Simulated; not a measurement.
Species: Sc V. Configuration: [Ne] 3s2 3p5. All-electron calculation, non-relativistic Kohn-Sham, AM05, spin-polarised, spherical densities, point nucleus; open shells are filled with parallel spins first. Program: a radial shooting solver on a logarithmic mesh with Libxc functionals.

Normalised radial functions P(r) = r R(r), r in bohr:

```
   r/bohr * 3s down, o 3d down (the largest magnitude, 1.1, reaches the edge; | marks zero, & curves that meet)
 0.007851                             o  *
 0.009981                             o   *
  0.01259                             o    *
    0.016                             o     *
  0.02034                             o      *
  0.02586                             o      *
  0.03287                             o       *
  0.04146                             o       *
   0.0527                             o      *
    0.067                             o    *
  0.08517                             |o*
   0.1074                           * |o
   0.1365                      *      | o
   0.1736                  *          |  o
   0.2207               *             |    o
   0.2805                *            |      o
   0.3538                     *       |         o
   0.4497                             |  *          o
   0.5717                             |             *   o
   0.7268                             |                    o  *
   0.9166                             |                     o    *
    1.165                             |                    o  *
    1.481                             |               * o
    1.883                             |       *    o
    2.394                             |  *   o
    3.019                             |* o
    3.838                             *o
```

3s down: eigenvalue -103.89 eV, 2 radial nodes at r = 0.0972, 0.426 bohr, <r> = 1.04 bohr, 90 % of the charge inside 1.54 bohr. 3d down (empty): eigenvalue -49.474 eV, 0 radial nodes, <r> = 1.22 bohr, 90 % of the charge inside 1.96 bohr.

Time and hardware: the run behind this took 0.12 s (wall time) on one thread (processor not recorded).
